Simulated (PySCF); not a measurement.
PySCF input for SiClBr, SMILES Cl[Si]Br (connectivity only; charge and spin as stated), neutral, multiplicity 1, M06-2X/def2-TZVPD. Geometry optimised at PBE0-D3(BJ)/def2-TZVP.

```python
import numpy as np
from pyscf import gto, scf, dft, lo
from pyscf.data import radii
from pyscf.prop.polarizability import rks as pol

mol = gto.M(
    atom='''
    Si    1.02078302    0.64197599    0.00000000
    Cl   -0.47984367    2.07593397    0.00000000
    Br   -0.17524628   -1.26510118    0.00000000
    ''',
    basis='def2-TZVPD',
    charge=0,
    spin=0,
    symmetry=True,
    max_memory=1600,
    verbose=4,
)
mf = dft.RKS(mol, xc='m06-2x').density_fit(auxbasis='def2-universal-jkfit')
mf.grids.level = 4
mf.conv_tol = 1e-10
mf.max_cycle = 100
mf.kernel()
mf.analyze()

# [left out here: the lines that compute and print the populations, bond orders and multipoles]
```

It prints:

```
PySCF version 2.14.0

[INPUT] verbose = 4
[INPUT] num. atoms = 3
[INPUT] num. electrons = 66
[INPUT] charge = 0
[INPUT] spin (= nelec alpha-beta = 2S) = 0
[INPUT] symmetry True subgroup None
[INPUT] Mole.unit = angstrom
[INPUT] Symbol           X                Y                Z      unit          X                Y                Z       unit  Magmom
[INPUT]  1 Si     1.020783020000   0.641975990000   0.000000000000 AA    1.929000340406   1.213158799647   0.000000000000 Bohr   0.0
[INPUT]  2 Cl    -0.479843670000   2.075933970000   0.000000000000 AA   -0.906773118906   3.922946655981   0.000000000000 Bohr   0.0
[INPUT]  3 Br    -0.175246280000  -1.265101180000   0.000000000000 AA   -0.331167473549  -2.390694750064   0.000000000000 Bohr   0.0

nuclear repulsion = 269.716570886165
point group symmetry = Cs
symmetry origin: [2.57689931e-09 1.43161076e-09 0.00000000e+00]
symmetry axis x: [ 1.00000000e+00 -1.14387947e-09  0.00000000e+00]
symmetry axis y: [1.14387947e-09 1.00000000e+00 0.00000000e+00]
symmetry axis z: [0. 0. 1.]
num. orbitals of irrep A' = 98
num. orbitals of irrep A" = 48
number of shells = 50
number of NR pGTOs = 253
number of NR cGTOs = 146
basis = def2-TZVPD
ecp = {}


[settings echo left out]
init E= -3322.99886559274
HOMO (A') = -0.261348038577861  LUMO (A") = -0.0950373270172005  gap/eV = 4.52554
cycle= 1 E= -3323.90159169054  delta_E= -0.903  |g|= 0.362  |ddm|=  1.6
HOMO (A') = -0.337737627080119  LUMO (A") = -0.126247972471635  gap/eV = 5.75493
cycle= 2 E= -3323.89647698267  delta_E= 0.00511  |g|= 0.401  |ddm|= 0.822
HOMO (A') = -0.318980006244225  LUMO (A") = -0.083102936270004  gap/eV = 6.41854
cycle= 3 E= -3323.94300182595  delta_E= -0.0465  |g|= 0.0458  |ddm|= 0.388
HOMO (A') = -0.318800772983277  LUMO (A") = -0.08186212697494  gap/eV = 6.44743
cycle= 4 E= -3323.9432211669  delta_E= -0.000219  |g|= 0.00909  |ddm|= 0.0322
HOMO (A') = -0.318603584972877  LUMO (A") = -0.0805621076638836  gap/eV = 6.47744
[...]
MO #46 (A" #13), energy= 0.125781906010905 occ= 0
MO #47 (A' #34), energy= 0.138663783217956 occ= 0
MO #48 (A' #35), energy= 0.150558712023933 occ= 0
MO #49 (A' #36), energy= 0.168417032665931 occ= 0
MO #50 (A' #37), energy= 0.175491021360559 occ= 0
MO #51 (A" #14), energy= 0.176078023206191 occ= 0
MO #52 (A' #38), energy= 0.197611712441701 occ= 0
MO #53 (A" #15), energy= 0.207278636282869 occ= 0
MO #54 (A' #39), energy= 0.20881400688887 occ= 0
MO #55 (A' #40), energy= 0.214836551433144 occ= 0
MO #56 (A' #41), energy= 0.228057366860207 occ= 0
MO #57 (A" #16), energy= 0.246841232080255 occ= 0
MO #58 (A' #42), energy= 0.252413349602468 occ= 0
MO #59 (A" #17), energy= 0.263615187970405 occ= 0
MO #60 (A' #43), energy= 0.263716313778122 occ= 0
MO #61 (A" #18), energy= 0.269419713468975 occ= 0
MO #62 (A' #44), energy= 0.319341098402464 occ= 0
MO #63 (A" #19), energy= 0.342769493801184 occ= 0
MO #64 (A' #45), energy= 0.356071072003555 occ= 0
MO #65 (A" #20), energy= 0.389053771681821 occ= 0
MO #66 (A' #46), energy= 0.392059472333994 occ= 0
MO #67 (A' #47), energy= 0.425289711830452 occ= 0
MO #68 (A" #21), energy= 0.443838791822312 occ= 0
MO #69 (A' #48), energy= 0.444850488929007 occ= 0
MO #70 (A' #49), energy= 0.469055362414944 occ= 0
MO #71 (A' #50), energy= 0.493700480007258 occ= 0
MO #72 (A" #22), energy= 0.498412071643717 occ= 0
MO #73 (A' #51), energy= 0.507237256454297 occ= 0
MO #74 (A" #23), energy= 0.548988152394607 occ= 0
MO #75 (A' #52), energy= 0.553138878435738 occ= 0
MO #76 (A' #53), energy= 0.560708723650542 occ= 0
MO #77 (A" #24), energy= 0.56523853801963 occ= 0
MO #78 (A' #54), energy= 0.604221960853653 occ= 0
MO #79 (A' #55), energy= 0.654444309169839 occ= 0
MO #80 (A' #56), energy= 0.654763858206091 occ= 0
MO #81 (A" #25), energy= 0.656488446738996 occ= 0
MO #82 (A" #26), energy= 0.671867478012226 occ= 0
MO #83 (A' #57), energy= 0.683681712109351 occ= 0
MO #84 (A' #58), energy= 0.712939423231504 occ= 0
MO #85 (A' #59), energy= 0.78634042311263 occ= 0
MO #86 (A" #27), energy= 1.00043865490227 occ= 0
MO #87 (A' #60), energy= 1.01410876180762 occ= 0
MO #88 (A" #28), energy= 1.02437387956565 occ= 0
MO #89 (A' #61), energy= 1.03205409932092 occ= 0
MO #90 (A" #29), energy= 1.04997914749666 occ= 0
MO #91 (A' #62), energy= 1.0566370397815 occ= 0
MO #92 (A' #63), energy= 1.07814425033879 occ= 0
MO #93 (A' #64), energy= 1.12716212454422 occ= 0
MO #94 (A" #30), energy= 1.14203842128191 occ= 0
MO #95 (A' #65), energy= 1.15775692382133 occ= 0
MO #96 (A' #66), energy= 1.20619903476505 occ= 0
MO #97 (A" #31), energy= 1.22542800856446 occ= 0
MO #98 (A' #67), energy= 1.25727619734947 occ= 0
MO #99 (A' #68), energy= 1.28486694713212 occ= 0
MO #100 (A" #32), energy= 1.31524648280111 occ= 0
MO #101 (A' #69), energy= 1.48558307250518 occ= 0
MO #102 (A" #33), energy= 1.54383186968925 occ= 0
MO #103 (A' #70), energy= 1.54649990764985 occ= 0
MO #104 (A" #34), energy= 1.55592197079513 occ= 0
MO #105 (A" #35), energy= 1.56441451319476 occ= 0
MO #106 (A' #71), energy= 1.56576548685494 occ= 0
MO #107 (A' #72), energy= 1.58092908008405 occ= 0
MO #108 (A" #36), energy= 1.62000110834808 occ= 0
MO #109 (A' #73), energy= 1.6390379442794 occ= 0
MO #110 (A' #74), energy= 1.72501289610925 occ= 0
MO #111 (A" #37), energy= 1.73550527880122 occ= 0
MO #112 (A' #75), energy= 1.77320382819079 occ= 0
MO #113 (A' #76), energy= 1.82798255761766 occ= 0
MO #114 (A' #77), energy= 1.84985300464435 occ= 0
MO #115 (A' #78), energy= 1.91084867484834 occ= 0
MO #116 (A" #38), energy= 1.92292357276661 occ= 0
MO #117 (A" #39), energy= 1.97630279566544 occ= 0
MO #118 (A' #79), energy= 1.97639827320292 occ= 0
MO #119 (A" #40), energy= 1.99740474552241 occ= 0
MO #120 (A' #80), energy= 2.01413459873618 occ= 0
MO #121 (A' #81), energy= 2.05114393304329 occ= 0
MO #122 (A" #41), energy= 2.11272158319854 occ= 0
MO #123 (A' #82), energy= 2.11548187500555 occ= 0
MO #124 (A" #42), energy= 2.16801398549432 occ= 0
MO #125 (A' #83), energy= 2.19035336258329 occ= 0
MO #126 (A' #84), energy= 2.27126715155062 occ= 0
MO #127 (A" #43), energy= 2.32133920636327 occ= 0
MO #128 (A' #85), energy= 2.37091702191994 occ= 0
MO #129 (A' #86), energy= 2.4479022843812 occ= 0
MO #130 (A" #44), energy= 2.44870680160537 occ= 0
MO #131 (A' #87), energy= 2.52333018171898 occ= 0
MO #132 (A' #88), energy= 2.83634515240946 occ= 0
MO #133 (A" #45), energy= 4.18841466988456 occ= 0
MO #134 (A' #89), energy= 4.19167608871065 occ= 0
MO #135 (A" #46), energy= 4.21092881288336 occ= 0
MO #136 (A' #90), energy= 4.23518744029348 occ= 0
MO #137 (A' #91), energy= 4.28815881571468 occ= 0
MO #138 (A" #47), energy= 6.09519964779507 occ= 0
MO #139 (A' #92), energy= 6.27059418185734 occ= 0
MO #140 (A' #93), energy= 6.39655042066143 occ= 0
MO #141 (A' #94), energy= 7.67858649641835 occ= 0
MO #142 (A' #95), energy= 10.0358244484755 occ= 0
MO #143 (A" #48), energy= 10.8592644145137 occ= 0
MO #144 (A' #96), energy= 10.905441008278 occ= 0
MO #145 (A' #97), energy= 11.2422819288434 occ= 0
MO #146 (A' #98), energy= 25.2673841219393 occ= 0
 ** Mulliken pop on meta-lowdin orthogonal AOs  **
 ** Mulliken pop  **
pop of  0 Si 1s           1.99999
pop of  0 Si 2s           1.99972
pop of  0 Si 3s           1.76216
pop of  0 Si 4s           0.01065
pop of  0 Si 5s           0.00021
pop of  0 Si 6s           0.00026
pop of  0 Si 2px          1.99993
pop of  0 Si 2py          1.99993
pop of  0 Si 2pz          1.99991
pop of  0 Si 3px          0.84524
pop of  0 Si 3py          0.51733
pop of  0 Si 3pz          0.28381
pop of  0 Si 4px          0.00454
pop of  0 Si 4py          0.01155
pop of  0 Si 4pz          0.00142
pop of  0 Si 5px          0.00027
pop of  0 Si 5py          0.00037
pop of  0 Si 5pz          0.00012
pop of  0 Si 6px          0.00003
pop of  0 Si 6py          0.00001
pop of  0 Si 6pz          0.00001
pop of  0 Si 3dxy         0.01323
pop of  0 Si 3dyz         0.01101
pop of  0 Si 3dz^2        0.01115
pop of  0 Si 3dxz         0.00820
pop of  0 Si 3dx2-y2      0.01282
pop of  0 Si 4dxy         0.00128
pop of  0 Si 4dyz         0.00023
pop of  0 Si 4dz^2        0.00010
pop of  0 Si 4dxz         0.00012
pop of  0 Si 4dx2-y2      0.00085
pop of  0 Si 5dxy         0.00077
pop of  0 Si 5dyz         0.00006
pop of  0 Si 5dz^2        0.00006
pop of  0 Si 5dxz         0.00011
pop of  0 Si 5dx2-y2      0.00041
pop of  0 Si 4f-3         0.00096
pop of  0 Si 4f-2         0.00076
pop of  0 Si 4f-1         0.00022
pop of  0 Si 4f+0         0.00067
pop of  0 Si 4f+1         0.00048
pop of  0 Si 4f+2         0.00009
pop of  0 Si 4f+3         0.00098
pop of  1 Cl 1s           1.99999
pop of  1 Cl 2s           1.99975
pop of  1 Cl 3s           1.86377
pop of  1 Cl 4s           0.00243
pop of  1 Cl 5s           0.00154
pop of  1 Cl 6s           0.00060
pop of  1 Cl 2px          1.99998
pop of  1 Cl 2py          1.99998
pop of  1 Cl 2pz          1.99998
pop of  1 Cl 3px          1.75823
pop of  1 Cl 3py          1.75945
pop of  1 Cl 3pz          1.84341
pop of  1 Cl 4px          0.00233
pop of  1 Cl 4py          0.00233
pop of  1 Cl 4pz          0.00041
pop of  1 Cl 5px          0.00068
pop of  1 Cl 5py          0.00048
pop of  1 Cl 5pz          0.00029
pop of  1 Cl 6px          0.00031
pop of  1 Cl 6py          0.00023
pop of  1 Cl 6pz          0.00033
pop of  1 Cl 7px          0.00013
pop of  1 Cl 7py          0.00013
pop of  1 Cl 7pz          0.00012
pop of  1 Cl 3dxy         0.00933
pop of  1 Cl 3dyz         0.00238
pop of  1 Cl 3dz^2        0.00288
pop of  1 Cl 3dxz         0.00265
pop of  1 Cl 3dx2-y2      0.00395
pop of  1 Cl 4dxy         0.00047
pop of  1 Cl 4dyz         0.00022
pop of  1 Cl 4dz^2        0.00033
pop of  1 Cl 4dxz         0.00036
pop of  1 Cl 4dx2-y2      0.00061
pop of  1 Cl 5dxy         0.00024
pop of  1 Cl 5dyz         0.00005
pop of  1 Cl 5dz^2        0.00016
pop of  1 Cl 5dxz         0.00006
pop of  1 Cl 5dx2-y2      0.00020
pop of  1 Cl 4f-3         0.00055
pop of  1 Cl 4f-2         0.00025
pop of  1 Cl 4f-1         0.00018
pop of  1 Cl 4f+0         0.00011
pop of  1 Cl 4f+1         0.00019
pop of  1 Cl 4f+2         0.00001
pop of  1 Cl 4f+3         0.00051
pop of  2 Br 1s           1.99997
pop of  2 Br 2s           1.99918
pop of  2 Br 3s           1.99868
pop of  2 Br 4s           1.90792
pop of  2 Br 5s           0.00359
pop of  2 Br 6s           0.00316
pop of  2 Br 7s           0.00119
pop of  2 Br 2px          1.99998
pop of  2 Br 2py          1.99998
pop of  2 Br 2pz          1.99998
pop of  2 Br 3px          1.99983
pop of  2 Br 3py          1.99981
pop of  2 Br 3pz          1.99983
pop of  2 Br 4px          1.82460
pop of  2 Br 4py          1.63261
pop of  2 Br 4pz          1.83632
pop of  2 Br 5px          0.00221
pop of  2 Br 5py          0.00251
pop of  2 Br 5pz          0.00063
pop of  2 Br 6px          0.00080
pop of  2 Br 6py          0.00091
pop of  2 Br 6pz          0.00056
pop of  2 Br 7px          0.00029
pop of  2 Br 7py          0.00029
pop of  2 Br 7pz          0.00015
pop of  2 Br 3dxy         1.99997
pop of  2 Br 3dyz         1.99997
pop of  2 Br 3dz^2        1.99997
pop of  2 Br 3dxz         1.99997
pop of  2 Br 3dx2-y2      1.99997
pop of  2 Br 4dxy         0.00580
pop of  2 Br 4dyz         0.00294
pop of  2 Br 4dz^2        0.00202
pop of  2 Br 4dxz         0.00130
pop of  2 Br 4dx2-y2      0.00394
pop of  2 Br 5dxy         0.00018
pop of  2 Br 5dyz         0.00023
pop of  2 Br 5dz^2        0.00015
pop of  2 Br 5dxz         0.00022
pop of  2 Br 5dx2-y2      0.00058
pop of  2 Br 6dxy         0.00023
pop of  2 Br 6dyz         0.00005
pop of  2 Br 6dz^2        0.00007
pop of  2 Br 6dxz         0.00008
pop of  2 Br 6dx2-y2      0.00020
pop of  2 Br 7dxy         0.00011
pop of  2 Br 7dyz         0.00012
pop of  2 Br 7dz^2        0.00001
pop of  2 Br 7dxz         0.00005
pop of  2 Br 7dx2-y2      0.00019
pop of  2 Br 4f-3         0.00045
pop of  2 Br 4f-2         0.00026
pop of  2 Br 4f-1         0.00029
pop of  2 Br 4f+0         0.00013
pop of  2 Br 4f+1         0.00012
pop of  2 Br 4f+2         0.00007
pop of  2 Br 4f+3         0.00082
 [note: PySCF takes these on meta-Lowdin orbitals]
 ** Mulliken atomic charges  **
charge of    0Si =      0.49800
charge of    1Cl =     -0.26257
charge of    2Br =     -0.23544
Dipole moment(X, Y, Z, Debye):  1.07622,  0.25365,  0.00000
Mulliken charges [ 0.4148 -0.2151 -0.1997] spin [0. 0. 0.]
lowdin charges [-0.1057  0.0224  0.0833] spin [0. 0. 0.]
meta_lowdin charges [ 0.498  -0.2626 -0.2354] spin [0. 0. 0.]
IAO charges [ 0.5294 -0.2927 -0.2366] spin [0. 0. 0.]
bond order Si1-Cl2: Mayer 1.121, Wiberg (Lowdin) 2.395
bond order Si1-Br3: Mayer 1.088, Wiberg (Lowdin) 2.344
bond order Cl2-Br3: Mayer 0.002, Wiberg (Lowdin) 0.447
 [note: plain Lowdin analysis is unreliable in this large, diffuse basis; its negative Si charge and high Wiberg indices are artefacts]
dipole / D [1.0762 0.2536 0.    ] traceless quadrupole (Buckingham) / D A [[ 0.1605  1.5361  0.    ]
 [ 1.5361 -2.773   0.    ]
 [ 0.      0.      2.6126]]
ESP charges [ 0.1884 -0.091  -0.0974]
Isotropic polarizability 66.0535719021
Polarizability anisotropy 28.7646032882
 [note: in bohr^3; PySCF takes the anisotropy from the diagonal elements only, leaving out the xy element of 2.09]
```

Self-consistency was reached.
